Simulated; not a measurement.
The manganese ion Mn2+, configuration [Ar] 3d3 4s2 (not the ground configuration). Method: scalar-relativistic Kohn-Sham, PBE, spin-polarised, spherical densities, finite nucleus; open shells are filled with parallel spins first; Fermi nuclear charge, rms radius 3.7057 fm; computed with a radial shooting solver on a logarithmic mesh with Libxc functionals.

Normalised radial functions P(r) = r R(r), r in bohr:

```
   r/bohr * 4p up (the largest magnitude, 0.664, reaches the edge; | marks zero)
 0.007668                             *
 0.009984                             *
    0.013                             *
  0.01693                             |*
  0.02222                             |*
  0.02893                             |*
  0.03768                             | *
  0.04945                             |  *
  0.06439                             |    *
  0.08385                             |     *
   0.1101                             |      *
   0.1433                             |       *
   0.1866                             |      *
    0.243                             |   *
   0.3189                            *|
   0.4153                     *       |
   0.5408                 *           |
   0.7098                *            |
   0.9243                       *     |
    1.204                             |    *
     1.58                             |                 *
    2.057                             |                         *
    2.679                             |                          *
    3.488                             |                   *
    4.578                             |          *
    5.961                             |   *
    7.762                             |*
```

4p up (empty): eigenvalue -17.545 eV, 2 radial nodes at r = 0.303, 1.08 bohr, <r> = 2.73 bohr, 90 % of the charge inside 4.02 bohr.

Cost: the run behind this took 0.15 s on one thread (processor not recorded).
